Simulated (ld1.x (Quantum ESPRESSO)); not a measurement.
## radon (Rn): one change to a TM potential, before and after

- Element: Rn (Z = 86)
- Generator: ld1.x (Quantum ESPRESSO) 7.5
- Type: norm-conserving Troullier–Martins (Kleinman–Bylander form)
- Functional: LDA (PZ)
- Relativity: scalar-relativistic
- Frozen core: [Xe] 4f14 5d10
- Valence charge: 8
- Reference configuration: 6s2 6p6
- Partial waves: 6p (bound): rc 2.15 bohr; 6s (bound): rc 1.75 bohr
- Local potential: the s channel
- Core correction: none

All-electron outer shells of the reference configuration (LDA (PZ), scalar-relativistic, ld1.x):

```tsv
shell	level (eV)	outermost node (bohr)	outermost maximum (bohr)
5p	-127.86	0.45	0.81
5d	-46.39	0.48	0.94
6s	-22.17	0.90	1.64
6p	-7.90	1.04	2.06
```

Change: wave 6p (bound): rc 2.15 bohr becomes 6p (bound): rc 2.54 bohr.

Cutoffs: the cutoffs (Ry, on a coarse ladder) from which the occupation-weighted sum of valence levels, in a spherical-Bessel basis at the reference potential, stays within 10 and 1 mRy of its value at 400 Ry; they do not see the model core or the augmentation charge, which bear on the density cutoff. Errors are all-electron minus pseudo energies relative to the spin-unpolarised reference configuration.

What does the change do?

The potential gets neither clearly harder nor softer (35 Ry and 60 Ry → 35 Ry and 60 Ry); the s channel sets the loose cutoff, while the largest relative change is in p, which becomes softer; of the 8 tests that both files solve, the error grows in 1 and shrinks in 3 by more than 15 % and 0.3 meV (median size 16.2 → 18.3 meV); neither file shows a bound ghost.

| quantity | base | changed |
| --- | --- | --- |
| cutoff, loose | 35 Ry | 35 Ry |
| cutoff, tight | 60 Ry | 60 Ry |
| loose cutoff by channel (10 mRy a level) | p 15 Ry, s 30 Ry | p 12 Ry, s 30 Ry |
| bound ghosts | none | none |
| error for 6s2 6p5, meV [ΔE 11.95 eV] | -1.4 | -1.3 |
| error for 6s2 6p4, meV [ΔE 32.56 eV] | +7.4 | +6.2 |
| error for 6s2 6p3, meV [ΔE 62.56 eV] | +38 | +30 |
| error for 6s2 6p5.5, meV [ΔE 4.94 eV] | -1.6 | -1.5 |
| error for 6s1 6p6, meV [ΔE 27.03 eV] | +5.0 | +12 |
| error for 6s2 6p2, meV [ΔE 102.51 eV] | +108 | +80 |
| error for 6s2 6p5 (spin-polarised), meV [ΔE 11.82 eV] | +25 | +24 |
| error for 6s2 6p4 (spin-polarised), meV [ΔE 31.99 eV] | +144 | +139 |

Cost: of two timed runs behind this, the shorter took 2.8 s of wall time and the longer 4.1 s, on one thread (processor not recorded).
